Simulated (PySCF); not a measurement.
C3H10NSi, charge -1, singlet, at a GFN2-xTB geometry (a state made from the parent by changing its charge) (in this run its highest filled SCF level lies above zero, so its values depend strongly on the basis, on diffuse functions most of all). Base run: PBE/STO-3G in PySCF.

The PySCF input:
```python
from pyscf import gto, scf, dft

mol = gto.Mole()
mol.atom = '''
    C    -1.055491    1.360906    0.546880
    C    -0.696251   -0.143395    0.574701
    C    -1.997698   -0.957942    0.422717
    N     0.210254   -0.535700   -0.436731
    Si    1.751660    0.016693   -0.601131
    H    -1.791476    1.615474    1.313851
    H    -1.454717    1.617507   -0.432436
    H    -0.152657    1.943876    0.708928
    H    -0.311619   -0.347269    1.607615
    H    -1.767699   -2.019753    0.471508
    H    -2.717623   -0.712079    1.206588
    H    -2.441960   -0.749909   -0.548476
    H     2.746644   -0.160646    0.533562
    H     2.357464   -0.709355   -1.751569
    H     2.035253    1.480930   -0.902401
'''
mol.basis = 'sto-3g'
mol.charge = -1
mol.spin = 0
mol.verbose = 4
mol.build()

mf = dft.RKS(mol)
mf.xc = 'pbe'
mf.kernel()
```

Variants of this job, named by their change:

| change | E (Eh) | HOMO (eV) | HOMO-LUMO gap (eV) | core-seconds (rough) | outcome |
|---|---|---|---|---|---|
| base | -458.49712 | 7.09 | 6.75 | 5 | converged |
| functional = b3lyp | -458.90764 | 5.95 | 8.88 | 4 | converged |
| functional = mn15 | -457.05260 | 4.91 | 10.97 | 6 | converged |
| functional = tpssh | -458.97406 | 6.43 | 8.20 | 7 | converged |
| functional = hse06 | -458.61824 | 6.20 | 8.66 | 9 | converged |
| functional = camb3lyp | -458.76401 | 4.48 | 12.10 | 7 | converged |
| functional = wb97m_v | - | - | - | - | cut at the time limit |
| functional = scan | -458.85333 | 6.83 | 7.46 | 5 | converged |
| functional = b97m_v | - | - | - | - | cut at the time limit |
| functional = pw91,pw91 | -458.77767 | 6.99 | 6.75 | 6 | converged |
| functional = hf | -457.16193 | 2.32 | 18.20 | 0.4 | converged |
| functional = bhandhlyp | -458.79543 | 4.46 | 12.26 | 3 | converged |
| functional = lc_wpbe | -458.69250 | 3.19 | 14.74 | 10 | converged |

Total energies compare only within one method and basis.
